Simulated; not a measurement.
Results of a calculation; reference values are marked as such.
All-electron atom: the radium ion Ra53+ in [Ar] 3d10 4s2 4p5 (the NIST ground configuration).

Level of theory: Dirac Kohn-Sham, exchange-only PBE, spin-unpolarised, spherical densities, finite nucleus; open shells fill j = l - 1/2 first; Fermi nuclear charge, rms radius 5.7211 fm (a radial shooting solver on a logarithmic mesh with Libxc functionals).

Energy parts (eV):
| part | energy |
|---|---|
| total | -623288.29 |
| kinetic | 756877.13 |
| electron-nucleus | -1486804.63 |
| Hartree | 115445.50 |
| exchange | -8806.29 |

Orbitals (lengths in bohr, moments of r in powers of bohr):
| orbital | occ. | eigenvalue (eV) | <1/r> | <r^2> |
|---|---|---|---|---|
| 1s1/2 | 2 | -106801.7 | 113.4 | 0.0002965 |
| 2s1/2 | 2 | -21960.95 | 28.45 | 0.004388 |
| 2p1/2 | 2 | -21273.98 | 28.41 | 0.003048 |
| 2p3/2 | 4 | -18192.48 | 21.67 | 0.004210 |
| 3s1/2 | 2 | -7492.192 | 10.56 | 0.02761 |
| 3p1/2 | 2 | -7186.734 | 10.47 | 0.02482 |
| 3p3/2 | 4 | -6460.128 | 8.705 | 0.03049 |
| 3d3/2 | 4 | -5978.613 | 8.586 | 0.02283 |
| 3d5/2 | 6 | -5825.906 | 8.214 | 0.02433 |
| 4s1/2 | 2 | -3573.068 | 5.068 | 0.1084 |
| 4p1/2 | 2 | -3438.048 | 4.993 | 0.1057 |
| 4p3/2 | 3 | -3194.330 | 4.382 | 0.1225 |

The highest occupied level is 4p3/2 at -3194.3 eV. For comparison, the ionisation energy in NIST's Atomic Spectra Database is 3224 eV (theoretical). In exact Kohn-Sham theory the highest level is minus the ionisation energy, but local and semilocal functionals leave it too shallow, through self-interaction and a potential that decays too fast; potentials with the right tail come closer.

Beside tabulated values, note that spin-unpolarised runs miss the spin-polarisation part of the exchange energy of open shells.

Run time: the run behind this took 0.07 s of wall time on one thread (processor not recorded).
